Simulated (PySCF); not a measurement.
## Heavy-atom effects in SMILES [PH3]->[Pd]1(<-[PH3])<-[CH]#[CH]->1, C2H8P2Pd

Geometry:
```
atom   x (Å)   y (Å)   z (Å)
 Pd1  -0.178  -0.325  -0.084
  P2   2.006  -0.145   0.632
  H3   2.648  -1.172   1.382
  H4   2.474   0.927   1.448
  H5   3.035  -0.026  -0.347
  P6  -0.983   1.836  -0.116
  H7  -0.152   2.995  -0.126
  H8  -1.811   2.278   0.955
  H9  -1.848   2.287  -1.153
 C10  -1.669  -1.607  -0.717
 C11  -0.647  -2.307  -0.436
 H12  -2.694  -1.526  -1.060
 H13  -0.150  -3.266  -0.357
```

Calculated values (PySCF 2.14 with density-fitted X2C routines): GIAO shieldings, PBE0/pcSseg-1 (x2c-TZVPall-2c with s functions decontracted on Pd), isolated molecule, finite nuclei, PBE0-D3(BJ)/def2-SVP geometry.

Equivalent atoms are averaged.

Isotropic shieldings, SFX2C-1e:
| atoms | σ (ppm) |
| --- | --- |
| Pd1 | 972 |
| C10/C11 | 77.1 |
| H3/H4/H5/H7/H8/H9 | 27.74 |
| H12/H13 | 24.60 |

(1) Give the shieldings of the two-component calculation and the changes.

(2) How much does spin–orbit coupling lower the total energy, and what happens to the HOMO–LUMO gap?

Answers

(1) 
```
            atoms  place against the nearest atom past Zn  spin change  σ, full (ppm)
              Pd1                                  itself         +653           1625
          C10/C11                                  bonded         +5.8           82.8
H3/H4/H5/H7/H8/H9                            2 bonds away        +0.22          27.96
          H12/H13                            2 bonds away        +0.44          25.04
```

Spin change: spin–orbit X2C less spin-free X2C; at a heavy nucleus it also holds the spin-dependent field terms, which shield all compounds of the element alike (a few ppm at F already). Among H and C the largest spin change is at C10/C11 (bonded): shielded by 5.8 ppm, so its chemical shift falls against a spin-free estimate.

(2) With screened-nuclear spin–orbit coupling the energy falls by 13.0 eV, nearly all of it in the cores of the heavy atoms; the gap goes from 6.13 to 6.05 eV.

Run times: of two timed runs behind this (inputs of 13 atoms), the shorter took 66 s of wall time and the longer 4.1 min, on one thread of Arm Neoverse V1. The hosts were shared, so the times are rough.
